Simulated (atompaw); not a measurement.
# sulfur (S): PAW (atompaw) pseudisation with PBE, scalar-relativistic reference atom.

* Element: sulfur (S)
* Generator: atompaw 4.2.0.5
* Type: PAW
* Functional: PBE
* Relativity: scalar-relativistic
* Frozen core: [He]
* Valence charge: 14
* Reference configuration: 2s2 2p6 3s2 3p4
* Partial waves: 2s (bound): rc 0.50 bohr; 3s (bound): rc 0.80 bohr; 2p (bound): rc 0.45 bohr; 3p (bound): rc 0.70 bohr
* Local potential: troulliermartins scheme with l = 2 at -0.5 Ry, radius 0.60 bohr
* Core correction: smooth core density matched at 0.55 bohr
* Augmentation charge: gaussian compensation charge, radius 0.80 bohr; PAW radius 0.80 bohr; waves and projectors: custom polynom vanderbiltortho

Task: Does the generator finish with these settings?

Result: Yes, a potential is produced.

Task: Estimate the cutoffs (Ry, on a coarse ladder) from which the occupation-weighted sum of valence levels, in a spherical-Bessel basis at the reference potential, stays within 10 and 1 mRy of its value at 400 Ry.

Result: over 300 Ry and over 300 Ry.

Task: Does the potential have ghost states?

Result: No extra level below or beside the all-electron valence levels (s, p, d, f tested).

Task: Is the overlap operator S = 1 + Σ q|β⟩⟨β| positive definite (Bessel basis up to 400 Ry)?

Result: Yes: its lowest eigenvalue is 0.50 (p channel).

Task: Which valence shell sets the plane-wave cutoff?

Result: 2p: its level needs over 300 Ry to come within 1 mRy, against 230 Ry for 2s.

Cost: the atompaw run behind this took 1.3 s of wall time on one thread (processor not recorded).
